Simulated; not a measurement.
Input and output for `Cc1csc(-c2sc(-c3sc(-c4sccc4C)cc3C)cc2C)c1`.

```yaml
crystal:
  periodic: [false, false, false]
  atoms:
    - {symbol: C, position_ang: [-7.282871, 0.732385, -1.089206]}
    - {symbol: C, position_ang: [-6.234892, -0.181450, -0.527704]}
    - {symbol: C, position_ang: [-6.493631, -1.408889, 0.047607]}
    - {symbol: S, position_ang: [-5.060193, -2.199662, 0.584599]}
    - {symbol: C, position_ang: [-4.048448, -0.878179, 0.039870]}
    - {symbol: C, position_ang: [-2.614588, -0.877630, 0.194726]}
    - {symbol: S, position_ang: [-1.730949, 0.551878, -0.284173]}
    - {symbol: C, position_ang: [-0.192405, -0.148950, 0.156446]}
    - {symbol: C, position_ang: [1.057008, 0.542985, -0.013171]}
    - {symbol: S, position_ang: [2.539203, -0.335721, 0.282380]}
    - {symbol: C, position_ang: [3.533217, 1.051333, -0.087286]}
    - {symbol: C, position_ang: [4.973456, 1.015856, -0.033615]}
    - {symbol: S, position_ang: [5.862260, 2.476285, -0.409692]}
    - {symbol: C, position_ang: [7.375998, 1.701236, -0.154857]}
    - {symbol: C, position_ang: [7.213000, 0.384357, 0.201623]}
    - {symbol: C, position_ang: [5.850606, -0.027939, 0.276417]}
    - {symbol: C, position_ang: [5.439899, -1.421660, 0.645134]}
    - {symbol: C, position_ang: [2.720651, 2.127254, -0.425583]}
    - {symbol: C, position_ang: [1.331536, 1.862885, -0.390799]}
    - {symbol: C, position_ang: [0.297258, 2.895960, -0.721577]}
    - {symbol: C, position_ang: [-0.393872, -1.432984, 0.651660]}
    - {symbol: C, position_ang: [-1.743250, -1.857466, 0.682158]}
    - {symbol: C, position_ang: [-2.159392, -3.205753, 1.187734]}
    - {symbol: C, position_ang: [-4.842381, 0.111708, -0.527040]}
    - {symbol: H, position_ang: [-7.279490, 1.706613, -0.572992]}
    - {symbol: H, position_ang: [-8.288481, 0.299830, -0.988503]}
    - {symbol: H, position_ang: [-7.104574, 0.932010, -2.158704]}
    - {symbol: H, position_ang: [-7.461030, -1.894632, 0.180233]}
    - {symbol: H, position_ang: [8.303159, 2.259747, -0.282882]}
    - {symbol: H, position_ang: [8.049318, -0.287872, 0.408151]}
    - {symbol: H, position_ang: [4.818071, -1.440032, 1.556127]}
    - {symbol: H, position_ang: [6.326159, -2.045358, 0.830557]}
    - {symbol: H, position_ang: [4.850820, -1.902091, -0.154224]}
    - {symbol: H, position_ang: [3.128118, 3.104732, -0.696319]}
    - {symbol: H, position_ang: [-0.276348, 2.626093, -1.624437]}
    - {symbol: H, position_ang: [-0.432061, 3.021131, 0.095661]}
    - {symbol: H, position_ang: [0.772663, 3.870054, -0.904895]}
    - {symbol: H, position_ang: [0.430208, -2.062747, 0.996632]}
    - {symbol: H, position_ang: [-2.720146, -3.773341, 0.426593]}
    - {symbol: H, position_ang: [-1.277676, -3.797731, 1.471694]}
    - {symbol: H, position_ang: [-2.812801, -3.126807, 2.072996]}
    - {symbol: H, position_ang: [-4.423143, 1.032580, -0.941329]}
basis:
  gaussian: {orbitals: cc-pVTZ, fitting: {mean_field: def2-universal-jkfit}}
hamiltonian: {xc: {name: rPW86-PBE}}
```

```sh
$ dft run in.yaml --threads 2 --pin off --events-out ev --progress --plain --max-ram 20480MiB --backend cuda --devices 0, --max-vram 18GiB
```

Output, abridged:

```
Functional definition: rPW86-PBE
2336 factors; integrals over basis functions are off by at most 9.5e-1 eV
mean field evaluation 1: about -64387.4069 eV, gradient 1.8e2 eV
mean field evaluation 2: about -64031.3705 eV, gradient 4.0e2 eV
mean field evaluation 4: about -64451.0618 eV, gradient 8.5e1 eV
mean field evaluation 8: about -64470.6337 eV, gradient 1.8e0 eV
mean field evaluation 16: about -64470.6489 eV, gradient 8.4e-3 eV
mean field -64470.64889715 eV, -2369.2526471948 hartree, gradient 5.7e-5 eV, S^2 0.000000; 0 other end points of the search recorded, 0 dependent functions left out
reference -64470.64914202 eV, -2369.2526561939 hartree; 101, 101 occupied and 887, 887 virtual orbitals, 2336 factors
Total energy: -64470.64914202 eV, -2369.2526561939 hartree
```

Hardware: 2 threads of AMD EPYC 7R13 on a shared host and a share (18 GiB) of an NVIDIA H100 80GB HBM3. Wall time 6 s.
